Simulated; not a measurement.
Start from `C=[N][AlH][SiH2]Br` and change one atom or group to get `C=[N][AlH][SiH3]`.

PBE0-D4/def2-TZVP geometries, multiplicity 1. Each molecule was computed in one conformer, which needn't be the lowest.

Scalar relativity is left out up to krypton.

| property | `C=[N][AlH][SiH2]Br` |
| --- | --- |
| size of the dipole moment (PBE/def2-TZVPP) / D | 1.71 |
| LUMO energy (ωB97M-V/def2-TZVPP) / eV | 0.25 |
| size of the dipole moment (B3LYP/def2-TZVPP) / D | 1.76 |
| HOMO energy (ωB97M-V/def2-TZVPP) / eV | -9.27 |
| HOMO–LUMO gap (PBE0/def2-TZVPP) / eV | 5.58 |
| HOMO energy (PBE/def2-TZVPP) / eV | -5.77 |

(1) What does the change do to each property? (Estimate.)

Answers

(1) The program gave:
```tsv
property	`C=[N][AlH][SiH3]`	shift
size of the dipole moment (PBE/def2-TZVPP) / D	1.69	-0.02
LUMO energy (ωB97M-V/def2-TZVPP) / eV	0.47	0.22
size of the dipole moment (B3LYP/def2-TZVPP) / D	1.67	-0.09
HOMO energy (ωB97M-V/def2-TZVPP) / eV	-9.15	0.12
HOMO–LUMO gap (PBE0/def2-TZVPP) / eV	5.67	0.09
HOMO energy (PBE/def2-TZVPP) / eV	-5.64	0.13
```

With PBE0 the HOMO rises by 0.12 eV and the LUMO rises by 0.21 eV, so the gap widens by about 0.09 eV. PBE moves the HOMO by 0.13 eV and ωB97M-V by 0.12 eV. Dipoles are sizes alone; their direction can turn.

B3LYP here is the variant with VWN-RPA as its local correlation; programs differ in this.

Spin–orbit coupling is left out; it splits and shifts lone-pair levels of the heavy atoms by tenths of an eV.

Positive LUMOs are unbound, so they and the gaps depend on the basis.

Wall times of runs on species here (10 atoms): PBE0-D4/def2-TZVPP single point (2 runs), 2.9 to 4.8 s each; B97M-V/def2-TZVPP single point (2 runs), 9 to 14 s each; wB97M-V/def2-TZVPP single point (2 runs), 11 to 16 s each; PBE0-D4/def2-TZVP relaxation (2 runs), 79 s to 3.9 min each; PBE0-D4/def2-TZVP vibrational analysis (2 runs), 2.1 to 3.6 min each. They ran on 2 to 4 threads of Intel Xeon 6975P-C (where recorded). Some hosts were shared, so the times are rough. The program was a development build.
